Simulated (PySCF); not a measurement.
Spectrum to structure. Computed with PySCF, TDDFT PBE0/def2-SVPD, vertical, gas phase, core orbitals frozen in the response. Geometries: GFN2-xTB, one conformer each.

| state | E (eV) | λ (nm) | f |
| --- | --- | --- | --- |
| S1 | 6.18 | 200.6 | 0.315 |
| S2 | 6.22 | 199.2 | 0.020 |
| S3 | 6.55 | 189.2 | 0.016 |
| S4 | 6.61 | 187.5 | 0.015 |
| S5 | 6.68 | 185.7 | 0.398 |
| S6 | 6.93 | 179.0 | 0.058 |

Triplets computed (Tamm–Dancoff): 4.11, 6.13 eV.

Question: Which candidate is it? All have the formula C7H11N.
A. `C=C/C=C(/C=C)CN`
B. `[H]/N=C\[C@]12CC[C@H](C1)C2`
C. `C=CCC(=C)/C=N/C`
D. `C(=C\[C@H]1CN1)/C1CC1`

Answer: D. Its S1, at 6.18 eV, is the highest among the candidates; the nearest of the others has S1 at 5.16 eV. S1 is HOMO→LUMO (65%), HOMO-1→LUMO (27%). Löwdin shares by element: HOMO carbon 54% or more, nitrogen 9% (atoms not listed hold the other 37%); LUMO carbon 63% or more, hydrogen 5% or more (atoms not listed hold the other 32%). At the same level the other candidates give, for their lowest levels:
- `[H]/N=C\[C@]12CC[C@H](C1)C2`: 5.16 eV (f 0.002); 6.90 eV (f 0.010); 7.36 eV (f 0.018); 7.46 eV (f 0.023); 7.51 eV (f 0.016); T1 4.31 eV; HOMO -7.22, LUMO -0.06 eV
- `C=C/C=C(/C=C)CN`: 4.40 eV (f 0.145); 4.81 eV (f 0.792); 5.88 eV (f 0.009); 5.99 eV (f 0.022); 6.26 eV (f 0.005); T1 2.49 eV; HOMO -6.17, LUMO -1.38 eV
- `C=CCC(=C)/C=N/C`: 4.42 eV (f 0.000); 5.17 eV (f 0.027); 5.83 eV (f 0.448); 6.62 eV (f 0.040); 6.75 eV (f 0.062); T1 3.33 eV; HOMO -7.11, LUMO -1.18 eV

Conformer computed: `[CH:1](=[CH:2]\[C@H:3]1[CH2:4][NH:5]1)/[CH:6]1[CH2:7][CH2:8]1`: C1–C2–C3–C4 142°, C2–C1–C6–C7 146°.

Run times: 4 timed runs behind this (TDDFT PBE0/def2-SVPD; inputs of 19 atoms) took 27 s to 2.2 min of wall time each, on one thread of various AMD EPYC, Arm Neoverse and Intel Xeon processors. The hosts were shared with other jobs.
